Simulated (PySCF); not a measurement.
Constitutional and geometric isomers with formula C3H4Cl2. Isolated molecules, 0 K electronic values unless said otherwise. Strings in code marks are SMILES.

The dipole moment from two functionals at the same geometries (B3LYP-D3(BJ)/def2-TZVP), both in PySCF: PBE-D3(BJ)/def2-TZVP and M06-2X/def2-TZVP. 

```csv
species,PBE-D3(BJ)/def2-TZVP (D),M06-2X/def2-TZVP (D)
`C/C(Cl)=C\Cl`,0.74,0.75
`ClC1(Cl)CC1`,2.09,2.21
`ClC(Cl)=CC`,1.81,2.00
```

Over these rows, drawn at random from the members with no instability flagged (it was tested for open shells, ions and some series alone), PBE minus M06-2X: mean -0.11 D, from -0.19 D to -0.01 D.
